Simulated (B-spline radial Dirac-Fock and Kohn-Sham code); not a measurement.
**Form factor and incoherent scattering function of Po⁵⁹⁺**

System: polonium as Po⁵⁹⁺, 1s2 2s2 2p6 3s2 3p6 3d7.

Level of theory: configuration-average Dirac-Fock orbitals; an atomic code on a B-spline grid. f₀ is the Fourier transform of the spherical electron density, S the Waller-Hartree incoherent function, and s = sin θ/λ. The electron scattering factor follows from the Mott-Bethe formula f_e = 0.023934 Å⁻¹·(Z − f₀)/s².

```tsv
s (Å⁻¹)	f₀	S	f_e (Å)
0	25.000	0.000	–
0.04	24.995	0.005	882.647
0.05	24.992	0.007	564.923
0.07	24.984	0.015	288.265
0.09	24.973	0.024	174.415
0.11	24.959	0.036	116.783
0.13	24.943	0.050	83.637
0.17	24.903	0.086	48.942
0.21	24.852	0.131	32.101
0.27	24.756	0.215	19.450
0.33	24.637	0.320	13.047
0.42	24.416	0.515	8.084
0.52	24.113	0.780	5.301
0.65	23.633	1.197	3.420
0.82	22.874	1.851	2.176
1.03	21.760	2.795	1.404
1.29	20.180	4.106	0.918
1.61	18.064	5.820	0.609
2.02	15.322	7.987	0.403
2.53	12.243	10.413	0.268
3.17	9.280	12.899	0.178
3.97	6.992	15.247	0.117
4.98	5.534	17.401	0.076
```

f₀ starts at the number of electrons, 25, and has fallen to half at s ≈ 2.49 Å⁻¹. The sum of ⟨r²⟩ over the electrons is 0.4564 bohr². For an ion f_e diverges as s goes to zero, because of the net charge.

Values without a named source are computed, but for edge energies of neutral atoms, which are taken from tables.
